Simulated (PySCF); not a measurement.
C₇H₁₃NO.
Atom-mapped SMILES: `[CH2:1]=[C:2]([CH3:3])[C@H:4]([CH2:5][CH3:6])[C:7]([NH2:8])=[O:9]` (hydrogens: H10, H11 on C1; H12, H13, H14 on C3; H15 on C4; H16, H17 on C5; H18, H19, H20 on C6; H21, H22 on N8)

Method: PBE0-D3(BJ)/def2-SVP geometry optimisation, gas phase in PySCF 2.14.0; density fitting, grid level 1; the optimiser is geomeTRIC in internal coordinates, started from a GFN2-xTB structure with every atom displaced at random (about 0.01 Å).

Step 2: E = -10988.1554 eV
```
atom  x, y, z in Å  |  force x, y, z in eV/Å
C1      2.3477    1.1231    0.5716    0.013   0.043   0.054
C2      1.6680    0.3968   -0.3243   -0.023   0.016   0.002
C3      2.3509   -0.4226   -1.3771   -0.007  -0.029  -0.019
C4      0.1507    0.3680   -0.3188    0.071  -0.056   0.030
C5     -0.4274   -1.0410   -0.2015    0.024  -0.038  -0.043
C6     -1.9163   -1.0525    0.1018   -0.024   0.029  -0.010
C7     -0.3490    1.0566   -1.5961    0.018  -0.065  -0.046
N8     -0.2080    2.4041   -1.5817   -0.070   0.079  -0.052
O9     -0.8045    0.4482   -2.5454    0.019   0.083   0.113
H10     3.4418    1.1609    0.5740   -0.039  -0.015  -0.038
H11     1.8332    1.6950    1.3503   -0.010  -0.012   0.003
H12     2.2747   -1.4962   -1.1375   -0.013  -0.005  -0.019
H13     3.4170   -0.1698   -1.4586   -0.004  -0.008   0.012
H14     1.8748   -0.2901   -2.3618    0.009   0.013   0.002
H15    -0.1872    0.9714    0.5417   -0.018  -0.011  -0.009
H16    -0.2464   -1.5689   -1.1516   -0.001   0.010   0.030
H17     0.1275   -1.5797    0.5842   -0.006   0.001   0.010
H18    -2.1403   -0.5350    1.0491    0.006  -0.006   0.001
H19    -2.4810   -0.5554   -0.7012    0.008  -0.006   0.004
H20    -2.2984   -2.0809    0.1866    0.013  -0.004   0.006
H21     0.2835    2.8730   -0.8344    0.026  -0.024  -0.020
H22    -0.4303    2.9195   -2.4229    0.007   0.006  -0.012
```

Step 3: E = -10988.1560 eV
```
atom  x, y, z in Å  |  force x, y, z in eV/Å
C1      2.3439    1.1094    0.5947   -0.171   0.049  -0.023
C2      1.6667    0.3983   -0.3166    0.055  -0.016   0.038
C3      2.3464   -0.4087   -1.3839    0.034   0.009   0.098
C4      0.1540    0.3687   -0.3110   -0.051   0.102   0.039
C5     -0.4243   -1.0419   -0.1979   -0.032   0.082   0.090
C6     -1.9147   -1.0567    0.1037    0.047  -0.034   0.031
C7     -0.3512    1.0620   -1.5856   -0.013   0.006  -0.066
N8     -0.2037    2.4105   -1.6081   -0.002  -0.100   0.153
O9     -0.8308    0.4483   -2.5157   -0.107  -0.107  -0.116
H10     3.4330    1.1447    0.5904    0.146   0.009   0.010
H11     1.8262    1.6773    1.3773    0.042  -0.071  -0.050
H12     2.2492   -1.4877   -1.1774   -0.018   0.016   0.003
H13     3.4176   -0.1727   -1.4477   -0.001  -0.006   0.003
H14     1.8830   -0.2404   -2.3666   -0.017   0.022  -0.071
H15    -0.1848    0.9673    0.5537   -0.009  -0.015  -0.035
H16    -0.2405   -1.5683   -1.1426    0.018  -0.065  -0.114
H17     0.1287   -1.5784    0.5902    0.006  -0.001   0.017
H18    -2.1411   -0.5407    1.0511    0.006  -0.001   0.000
H19    -2.4791   -0.5643   -0.6997   -0.024   0.020  -0.038
H20    -2.2887   -2.0884    0.1899    0.000   0.014   0.002
H21     0.3349    2.8792   -0.8974    0.074   0.095   0.073
H22    -0.4439    2.9069   -2.4548    0.018  -0.007  -0.044
```

**Question.** Estimate the geometry and energy of step 4. (The exact step hangs on the optimiser's Hessian estimate; all steps are aligned on step 3, rigid shifts and turns removed.)

**Answer.** E = -10988.1606 eV, largest force 0.093 eV/Å
```
atom  x, y, z in Å  |  force x, y, z in eV/Å
C1      2.3379    1.1137    0.5929   -0.078   0.013  -0.041
C2      1.6619    0.4025   -0.3189    0.029  -0.019   0.024
C3      2.3446   -0.4015   -1.3858    0.014   0.025   0.052
C4      0.1492    0.3693   -0.3144   -0.046  -0.023   0.007
C5     -0.4242   -1.0424   -0.1951   -0.012   0.051   0.068
C6     -1.9144   -1.0596    0.1047    0.024  -0.030   0.016
C7     -0.3594    1.0568   -1.5908    0.047   0.047   0.064
N8     -0.1902    2.4034   -1.6021   -0.056  -0.053  -0.017
O9     -0.8559    0.4492   -2.5166   -0.056  -0.023  -0.044
H10     3.4284    1.1528    0.5824    0.088   0.007   0.029
H11     1.8211    1.6699    1.3823    0.021  -0.021  -0.025
H12     2.2387   -1.4809   -1.1868   -0.015   0.012   0.003
H13     3.4174   -0.1713   -1.4400    0.003  -0.007   0.000
H14     1.8896   -0.2237   -2.3720   -0.003   0.013  -0.044
H15    -0.1921    0.9704    0.5468   -0.017  -0.007  -0.022
H16    -0.2372   -1.5751   -1.1373    0.012  -0.040  -0.069
H17     0.1290   -1.5718    0.5980    0.002  -0.006   0.004
H18    -2.1426   -0.5380    1.0485    0.001   0.003   0.000
H19    -2.4796   -0.5746   -0.7034   -0.013   0.010  -0.018
H20    -2.2844   -2.0919    0.1982   -0.007   0.008   0.002
H21     0.3660    2.8617   -0.8964    0.046   0.028   0.037
H22    -0.4229    2.9054   -2.4482    0.019   0.014  -0.026
```

The energy changes by -0.0046 eV. The first-order estimate −F·Δx gives -0.0072 eV and the mean of the old and new forces, exact on a quadratic surface, -0.0047 eV. The step makes an angle of 77° with the force vector and moves no atom by more than 0.036 Å.

What follows is the cost of the whole optimisation. Time: 3.9 min of wall time; peak memory 0.79 GiB. Hardware: an Intel Xeon Platinum 8488C with one thread, no GPU, shared host.
